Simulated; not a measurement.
Input file:

```yaml
crystal:
  periodic: [false, false, false]
  atoms:
    - { symbol: Ti, position_ang: [0.0, 0.0, 0.0] }
    - { symbol: Cl, position_ang: [0.0, 0.0, 2.72] }
    - { symbol: "N", position_ang: [1.9426, 0.0, -0.686] }
    - { symbol: H, position_ang: [2.4408, -0.918, -0.8667] }
    - { symbol: H, position_ang: [2.4438, 0.918, -0.8582] }
    - { symbol: F, position_ang: [-0.8619, 1.4933, -0.6094] }
    - { symbol: F, position_ang: [-0.8619, -1.4933, -0.6094] }
    - { symbol: P, position_ang: [-2.5812, 0.0, 0.8577] }
    - { symbol: H, position_ang: [-3.3476, -0.8853, 0.0544] }
    - { symbol: H, position_ang: [-2.631, -0.4268, 2.2111] }
    - { symbol: H, position_ang: [-1.526, 0.0, 2.1738] }
basis:
  gaussian: { orbitals: def2-SVP }
hamiltonian:
  xc: pbe
  dispersion: d4
relax:
  f_tol: 0.15
  max_steps: 25
  restrain:
    - { distance: [0, 7], at: 3.62, k: 30.0 }
    - { distance: [10, 1], at: 2.57, k: 30.0 }
    - { distance: [0, 1], at: 2.37, k: 30.0 }
    - { distance: [10, 7], at: 1.42, k: 30.0 }
```

Launched with:

```bash
$ dft run input.yaml --threads 4 --pin off --max-ram 5120MiB --backend cpu --events-out ev --progress --plain --runs-dir out
```

Hardware: 4 threads of Arm Neoverse V2, on a shared host.

Question: Roughly how long does this run take, and how much memory?

Answer: 24 s, with a peak of 0.22 GiB, for 9 ionic steps.
